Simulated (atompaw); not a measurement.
Logarithmic derivatives: radium, PAW (atompaw)

```json
{
  "Element": "radium (Ra)",
  "Generator": "atompaw 4.2.0.5",
  "Type": "PAW",
  "Functional": "PBE",
  "Relativity": "scalar-relativistic",
  "Frozen core": "[Xe] 4f14 5d10",
  "Valence charge": "10",
  "Reference configuration": "6s2 6p6 6d0 7s1 7p1",
  "Partial waves": "6s (bound): rc 2.65 bohr; 7s (bound): rc 3.00 bohr; 6p (bound): rc 3.00 bohr; 7p (bound): rc 3.00 bohr; 6d (bound, empty): rc 3.00 bohr; 6d channel at 3.45 Ry: rc 3.00 bohr; 5f channel at 3.18 Ry: rc 3.00 bohr",
  "Local potential": "troulliermartins scheme with l = 4 at -0.5 Ry, radius 2.00 bohr",
  "Core correction": "smooth core density matched at 2.15 bohr",
  "Augmentation charge": "sinc compensation charge, radius 2.35 bohr; PAW radius 3.00 bohr; waves and projectors: custom polynom2 7 10 vanderbiltortho"
}
```

The phase is arctan(r·u′/u) with u = r·R(r), unwrapped; energies in Ry, scanned from -5 to 5 Ry. A pole is an energy at which the radial function vanishes at the test radius. The pseudo phase is shifted by a multiple of π to meet the all-electron one at the reference energy, and phase errors are pseudo minus all-electron; the curves can meet again beyond the range given. Levels narrower than the energy grid can be missing from the lists of poles.

| channel | radius (bohr) | reference energy (Ry) | poles, all-electron | poles, pseudo | unbroken range about the reference energy with phases within 0.05 rad | phase error 1 Ry above the reference energy (rad) |
| --- | --- | --- | --- | --- | --- | --- |
| s | 3.02 | -0.30 | -2.52, 3.30 | -3.52, -2.52, 2.44 | -3.4 to 0.5 | -0.065 |
| p | 3.02 | -0.12 | -0.87 | -0.87, -0.38 | -0.4 to 1.3 | +0.013 |
| d | 3.02 | -0.16 | 1.33 | 1.29, 3.87 | below 3.7 | -0.006 |
| f | 3.02 | 3.18 | 0.56, 4.55 | 3.61 | 2.8 to 3.5 | -3.060 |

Note: ghost states, extra bound levels that the all-electron valence spectrum of the same l lacks: s at -48.1 eV, p at -5.2 eV. A true bound ghost makes a file unfit for plane-wave use.

Phases in the f channel:

| E (Ry) | all-electron | pseudo |
| --- | --- | --- |
| -5.00 | 1.426 | -1.714 |
| -4.76 | 1.423 | -1.717 |
| -4.52 | 1.419 | -1.720 |
| -4.28 | 1.415 | -1.724 |
| -4.04 | 1.411 | -1.728 |
| -3.80 | 1.406 | -1.732 |
| -3.56 | 1.401 | -1.736 |
| -3.32 | 1.396 | -1.741 |
| -3.08 | 1.389 | -1.747 |
| -2.84 | 1.382 | -1.752 |
| -2.60 | 1.375 | -1.759 |
| -2.36 | 1.365 | -1.766 |
| -2.12 | 1.355 | -1.774 |
| -1.88 | 1.343 | -1.782 |
| -1.64 | 1.328 | -1.792 |
| -1.40 | 1.310 | -1.803 |
| -1.16 | 1.286 | -1.816 |
| -0.92 | 1.254 | -1.831 |
| -0.68 | 1.207 | -1.848 |
| -0.44 | 1.127 | -1.868 |
| -0.20 | 0.947 | -1.893 |
| 0.04 | 0.249 | -1.924 |
| 0.28 | -1.173 | -1.963 |
| 0.52 | -1.543 | -2.014 |
| 0.76 | -1.685 | -2.083 |
| 1.00 | -1.780 | -2.183 |
| 1.24 | -1.873 | -2.336 |
| 1.48 | -1.990 | -2.579 |
| 1.72 | -2.176 | -2.963 |
| 1.96 | -2.538 | -3.449 |
| 2.20 | -3.227 | -3.860 |
| 2.44 | -3.890 | -4.128 |
| 2.68 | -4.225 | -4.296 |
| 2.92 | -4.394 | -4.409 |
| 3.16 | -4.493 | -4.493 |
| 3.40 | -4.558 | -4.570 |
| 3.64 | -4.604 | -4.769 |
| 3.88 | -4.640 | -7.638 |
| 4.12 | -4.670 | -7.724 |
| 4.36 | -4.695 | -7.763 |
| 4.60 | -4.717 | -7.791 |
| 4.84 | -4.738 | -7.814 |

Time and hardware: the atompaw run behind this took 23 s on one thread (processor not recorded).
